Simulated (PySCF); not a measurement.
The numbers below are computed, except where a source is named.
## Si3GeH12N3

Si3GeH12N3 is a small molecule (built as: Ge site whose three back bonds go to NHSiH3, NHSiH3, NHSiH3), neutral, doublet. The structure, one conformer, was relaxed in the gas phase by PBE0-D3(BJ)/def2-SVP. No frequency run checks that it is a minimum.

SMILES: [SiH3][NH][Ge]([NH][SiH3])[NH][SiH3]

Coordinates in Å:
```
Ge1    -0.279    0.140   -0.885
N2      1.411    0.849   -1.072
Si3     2.720    0.480    0.026
N4     -0.108   -0.995    0.564
Si5     0.393   -2.665    0.548
N6     -1.372    1.517   -0.311
Si7    -3.106    1.511   -0.168
H8      1.658    1.234   -1.979
H9      3.113   -0.965    0.058
H10     3.905    1.264   -0.444
H11     2.382    0.894    1.420
H12    -0.623   -0.665    1.379
H13     1.039   -2.912   -0.775
H14    -0.747   -3.622    0.712
H15     1.372   -2.941    1.645
H16    -0.898    2.418   -0.354
H17    -3.816    2.157   -1.319
H18    -3.539    2.221    1.076
H19    -3.526    0.079   -0.093
```

EPR values by unrestricted B3LYP, IGLO-III on N Si, def2-TZVP-core on Ge, pcH-1 on H (-core: s and p functions uncontracted, three tight s functions added).

(1) Predict g and the largest hyperfine couplings. Where does the spin sit?

(2) How do the isotropic couplings move with BHandHLYP?

Results:

(1) g = 1.9998, 2.0010, 2.0027. The spin sits on Ge1 (63 %, bonded to 3 N) by Mulliken populations.
```json
{"atom": "Ge1", "isotope": "73Ge", "isotropic (MHz)": "-349.8", "dipolar, principal values (MHz)": "-43.3, 21.6, 21.7"}
{"atom": "N6", "isotope": "14N", "isotropic (MHz)": "29.5", "dipolar, principal values (MHz)": "-7.1, -6.8, 13.8"}
{"atom": "N4", "isotope": "14N", "isotropic (MHz)": "28.2", "dipolar, principal values (MHz)": "-6.5, -6.2, 12.8"}
{"atom": "N2", "isotope": "14N", "isotropic (MHz)": "27.3", "dipolar, principal values (MHz)": "-6.3, -6.2, 12.5"}
{"atom": "H8", "isotope": "1H", "isotropic (MHz)": "-8.4", "dipolar, principal values (MHz)": "-8.9, -3.1, 12.0"}
{"atom": "H12", "isotope": "1H", "isotropic (MHz)": "2.3", "dipolar, principal values (MHz)": "-8.6, -1.6, 10.2"}
```

(2) Ge1 -349.8 to -372.7 MHz, N6 29.5 to 31.1 MHz, N4 28.2 to 29.5 MHz, N2 27.3 to 28.1 MHz.

Hyperfine couplings lack scalar relativity, which matters from Cu on.

Run times: of two timed runs behind this (inputs of 19 atoms), the shorter took 8.5 min of wall time and the longer 8.8 min, on one thread of Arm Neoverse V2. The hosts were shared with other jobs, which can slow a run.
